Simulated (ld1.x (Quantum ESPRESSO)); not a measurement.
Nb (Z = 41) TM: all-electron and pseudo phase curves

ld1.x (Quantum ESPRESSO) 7.5 input, shortened:

```
&input
   title='Nb', zed=41., rel=1, dft='PBE', iswitch=3,
   config='[Kr] 4d4 5s0.5 5p0'
 /
 &inputp
   pseudotype=2, tm=.true., lloc=0,
   nlcc=.true., new_core_ps=.true., rcore=0.75
 /
3
4P  2  1   6.00   0.00  1.15  1.15  0.0
4D  3  2   4.00   0.00  1.75  1.75  0.0
4S  1  0   2.00   0.00  1.20  1.20  0.0
 &test
   configts(1)='4s2 4p6 4d4 5s0.5 5p0'
 /
```

Occupied shells without a wave of their own: 5s. They enter only through the test configuration that unscreens the potential, and ld1.x also counts them in the model core charge.

The phase is arctan(r·u′/u) with u = r·R(r), unwrapped; energies in Ry, scanned from -7 to 5 Ry. A pole is an energy at which the radial function vanishes at the test radius. The pseudo phase is shifted by a multiple of π to meet the all-electron one at the reference energy, and phase errors are pseudo minus all-electron; the curves can meet again beyond the range given. Levels narrower than the energy grid can be missing from the lists of poles.

Question: For each channel, where are the poles, and over which energies does the pseudopotential scatter like the atom?

Answer:

```json
{"channel": "s", "radius (bohr)": "1.90", "reference energy (Ry)": "-4.51", "poles, all-electron": "-3.82", "poles, pseudo": "-3.82", "unbroken range about the reference energy with phases within 0.05 rad": "below 1.4", "phase error 1 Ry above the reference energy (rad)": "-0.001"}
{"channel": "p", "radius (bohr)": "1.90", "reference energy (Ry)": "-2.76", "poles, all-electron": "-1.66", "poles, pseudo": "-1.67", "unbroken range about the reference energy with phases within 0.05 rad": "below 2.1", "phase error 1 Ry above the reference energy (rad)": "-0.001"}
{"channel": "d", "radius (bohr)": "1.90", "reference energy (Ry)": "-0.44", "poles, all-electron": "1.86", "poles, pseudo": "1.78", "unbroken range about the reference energy with phases within 0.05 rad": "below 4.0", "phase error 1 Ry above the reference energy (rad)": "-0.004"}
```

ld1.x takes every shell without a wave as core, so the model core holds the 5s electrons as well and exchange and correlation see them twice. This cancels in the reference configuration, but the file is broken for other ones, and its errors say nothing about a proper core correction.

Phases in the p channel:

```json
{"E (Ry)": "-7.00", "all-electron": "1.316", "pseudo": "1.315"}
{"E (Ry)": "-6.74", "all-electron": "1.306", "pseudo": "1.306"}
{"E (Ry)": "-6.48", "all-electron": "1.295", "pseudo": "1.294"}
{"E (Ry)": "-6.22", "all-electron": "1.283", "pseudo": "1.282"}
{"E (Ry)": "-5.96", "all-electron": "1.268", "pseudo": "1.267"}
{"E (Ry)": "-5.70", "all-electron": "1.251", "pseudo": "1.250"}
{"E (Ry)": "-5.44", "all-electron": "1.230", "pseudo": "1.229"}
{"E (Ry)": "-5.18", "all-electron": "1.204", "pseudo": "1.203"}
{"E (Ry)": "-4.92", "all-electron": "1.171", "pseudo": "1.170"}
{"E (Ry)": "-4.66", "all-electron": "1.128", "pseudo": "1.126"}
{"E (Ry)": "-4.40", "all-electron": "1.066", "pseudo": "1.064"}
{"E (Ry)": "-4.14", "all-electron": "0.974", "pseudo": "0.972"}
{"E (Ry)": "-3.88", "all-electron": "0.822", "pseudo": "0.819"}
{"E (Ry)": "-3.62", "all-electron": "0.539", "pseudo": "0.535"}
{"E (Ry)": "-3.36", "all-electron": "0.004", "pseudo": "-0.000"}
{"E (Ry)": "-3.10", "all-electron": "-0.656", "pseudo": "-0.658"}
{"E (Ry)": "-2.84", "all-electron": "-1.073", "pseudo": "-1.073"}
{"E (Ry)": "-2.58", "all-electron": "-1.290", "pseudo": "-1.290"}
{"E (Ry)": "-2.32", "all-electron": "-1.413", "pseudo": "-1.413"}
{"E (Ry)": "-2.06", "all-electron": "-1.492", "pseudo": "-1.493"}
{"E (Ry)": "-1.80", "all-electron": "-1.548", "pseudo": "-1.549"}
{"E (Ry)": "-1.54", "all-electron": "-1.590", "pseudo": "-1.591"}
{"E (Ry)": "-1.28", "all-electron": "-1.623", "pseudo": "-1.626"}
{"E (Ry)": "-1.02", "all-electron": "-1.651", "pseudo": "-1.654"}
{"E (Ry)": "-0.76", "all-electron": "-1.676", "pseudo": "-1.680"}
{"E (Ry)": "-0.50", "all-electron": "-1.698", "pseudo": "-1.703"}
{"E (Ry)": "-0.24", "all-electron": "-1.719", "pseudo": "-1.725"}
{"E (Ry)": "0.02", "all-electron": "-1.740", "pseudo": "-1.747"}
{"E (Ry)": "0.28", "all-electron": "-1.760", "pseudo": "-1.769"}
{"E (Ry)": "0.54", "all-electron": "-1.780", "pseudo": "-1.792"}
{"E (Ry)": "0.80", "all-electron": "-1.801", "pseudo": "-1.816"}
{"E (Ry)": "1.06", "all-electron": "-1.824", "pseudo": "-1.842"}
{"E (Ry)": "1.32", "all-electron": "-1.848", "pseudo": "-1.871"}
{"E (Ry)": "1.58", "all-electron": "-1.875", "pseudo": "-1.905"}
{"E (Ry)": "1.84", "all-electron": "-1.906", "pseudo": "-1.944"}
{"E (Ry)": "2.10", "all-electron": "-1.941", "pseudo": "-1.992"}
{"E (Ry)": "2.36", "all-electron": "-1.982", "pseudo": "-2.051"}
{"E (Ry)": "2.62", "all-electron": "-2.032", "pseudo": "-2.127"}
{"E (Ry)": "2.88", "all-electron": "-2.093", "pseudo": "-2.228"}
{"E (Ry)": "3.14", "all-electron": "-2.170", "pseudo": "-2.368"}
{"E (Ry)": "3.40", "all-electron": "-2.269", "pseudo": "-2.565"}
{"E (Ry)": "3.66", "all-electron": "-2.401", "pseudo": "-2.837"}
{"E (Ry)": "3.92", "all-electron": "-2.576", "pseudo": "-3.179"}
{"E (Ry)": "4.18", "all-electron": "-2.806", "pseudo": "-3.528"}
{"E (Ry)": "4.44", "all-electron": "-3.086", "pseudo": "-3.816"}
{"E (Ry)": "4.70", "all-electron": "-3.383", "pseudo": "-4.026"}
{"E (Ry)": "4.96", "all-electron": "-3.652", "pseudo": "-4.174"}
```

Cost: the run behind this took 2.9 s of wall time on one thread (processor not recorded).
